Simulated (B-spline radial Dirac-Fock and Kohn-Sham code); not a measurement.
Binding energies of Lr⁵⁺ at several levels of theory

System: Lr⁵⁺ in the configuration 1s2 2s2 2p6 3s2 3p6 3d10 4s2 4p6 4d10 4f14 5s2 5p6 5d10 5f12 6s2 6p6.

The density-functional columns are spherical, spin-unpolarised Dirac-Kohn-Sham results without Breit or QED terms: −ε is minus the orbital energy of the initial state and ΔSCF the difference of two total energies. The reference in the last column comes from multi-electron Dirac-Fock with separately optimised hole states, Breit and Lamb-shift corrections added in first order. All numbers are from an atomic code on a B-spline grid, in eV; a selection of levels is shown. The Kohn-Sham columns are given as differences from the reference. For the 1s level of heavy atoms much of the gap between ΔSCF and the reference is the Breit and QED part, -1104.4 eV here; for other levels the error of the functional can be larger.

| level | PBE −ε − DF | PBE ΔSCF − DF | LDA −ε − DF | LDA ΔSCF − DF | Dirac-Fock |
| --- | --- | --- | --- | --- | --- |
| 1s | +285.1 | +1230.7 | +176.7 | +1118.0 | 153030.7 |
| 2s | -163.1 | +22.0 | -182.2 | +3.2 | 30166.5 |
| 2p1/2 | -71.3 | +177.0 | -81.6 | +166.8 | 29177.0 |
| 2p3/2 | -156.5 | +19.1 | -159.6 | +16.3 | 22432.3 |
| 3s | -126.3 | -70.0 | -131.4 | -74.9 | 8009.8 |
| 3p1/2 | -97.6 | -35.7 | -100.0 | -37.9 | 7556.6 |
| 3p3/2 | -105.8 | -55.6 | -106.3 | -56.0 | 5945.5 |
| 3d3/2 | -80.2 | -19.0 | -79.9 | -18.7 | 5253.4 |
| 3d5/2 | -84.9 | -27.3 | -84.5 | -26.9 | 4954.5 |
| 4s | -78.2 | -53.1 | -80.4 | -55.3 | 2260.0 |
| 4p1/2 | -66.5 | -41.0 | -67.4 | -42.0 | 2047.6 |
| 4p3/2 | -65.2 | -43.0 | -65.9 | -43.6 | 1600.8 |
| 4d3/2 | -49.7 | -27.0 | -49.6 | -26.9 | 1269.8 |
| 4d5/2 | -49.4 | -27.5 | -49.3 | -27.4 | 1191.9 |
| 5s | -34.2 | -20.7 | -33.8 | -20.3 | 593.8 |
| 5p1/2 | -28.1 | -14.9 | -27.5 | -14.2 | 503.0 |
| 5p3/2 | -29.9 | -17.7 | -30.0 | -17.8 | 386.1 |
| 5d3/2 | -19.6 | -7.9 | -19.4 | -7.8 | 251.5 |
| 5d5/2 | -19.5 | -8.2 | -19.5 | -8.1 | 234.0 |
| 5f | -7.4 | +2.5 | -7.1 | +2.7 | 80.80 |
| 6s | -12.1 | -3.3 | -11.7 | -2.9 | 142.2 |
| 6p1/2 | -7.5 | +0.8 | -7.0 | +1.3 | 110.4 |
| 6p3/2 | -6.3 | +1.1 | -5.9 | +1.5 | 87.88 |

Values without a named source are computed, but for edge energies of neutral atoms, which are taken from tables.

Cost: one of the runs behind this took 15 s of wall time on one thread of Arm Neoverse V1. The host was shared with other jobs, which can slow a run.
